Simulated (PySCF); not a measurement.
Isomers of C7H18Sn, mass 222.043 u with the commonest isotopes. Computed with PBE0-D3(BJ)/def2-SVP geometry optimisation, gas phase, def2 core potentials past Kr in PySCF. One conformer each, none proved a minimum here; rigid rotors. Atoms past krypton carry def2 core potentials.

Problem. Order these by rotational constant B, smallest first.
A. `C[CH2][Sn]([CH3])([CH2]C)[CH2]C` (SnMeEt3)
B. SnMe3(nBu), `CCC[CH2][Sn]([CH3])([CH3])[CH3]`
C. Sn(tBu)Me3, `C[C](C)(C)[Sn]([CH3])([CH3])[CH3]`

Solution. B (575.9 MHz), C (970.2 MHz), A (1161 MHz).

Problem. Order these by rotational constant C, largest first.
A. SnMeEt3, `C[CH2][Sn]([CH3])([CH2]C)[CH2]C`
B. SnMe3(nBu) (`CCC[CH2][Sn]([CH3])([CH3])[CH3]`)
C. `C[C](C)(C)[Sn]([CH3])([CH3])[CH3]` (Sn(tBu)Me3)

Solution. C (968.7 MHz), A (779.7 MHz), B (563.3 MHz).

Problem. Order these by radius of gyration √(Σ m r²/M), largest first.
A. SnMeEt3 (`C[CH2][Sn]([CH2]C)([CH2]C)[CH3]`)
B. Sn(tBu)Me3, `C[C](C)(C)[Sn]([CH3])([CH3])[CH3]`
C. SnMe3(nBu) (`[CH3][Sn]([CH3])([CH3])[CH2]CCC`)

Solution. C (2.131 Å), A (1.846 Å), B (1.750 Å).

| SMILES | point group | Ia (u·Å²) | Ib (u·Å²) | Ic (u·Å²) | κ | μa (D) | μb (D) | μc (D) |
| --- | --- | --- | --- | --- | --- | --- | --- | --- |
| C[CH2][Sn]([CH3])([CH2]C)[CH2]C | near C3 | 429.83 | 435.46 | 648.21 | 0.92 | 0.01 | 0.00 | 0.17 |
| CCC[CH2][Sn]([CH3])([CH3])[CH3] | C1 | 241.84 | 877.52 | 897.21 | -0.98 | 0.01 | 0.03 | 0.05 |
| C[C](C)(C)[Sn]([CH3])([CH3])[CH3] | near C3v | 317.86 | 520.91 | 521.71 | -1.00 | 0.09 | 0.01 | 0.01 |

Timing: 3 timed runs behind this (PBE0-D3(BJ)/def2-SVP geometry optimisation; inputs of 26 atoms) took 8.6 to 18 min of wall time each, on one thread of AMD EPYC or Intel Xeon at 2.5 GHz. The hosts were shared with other jobs, which can slow a run.
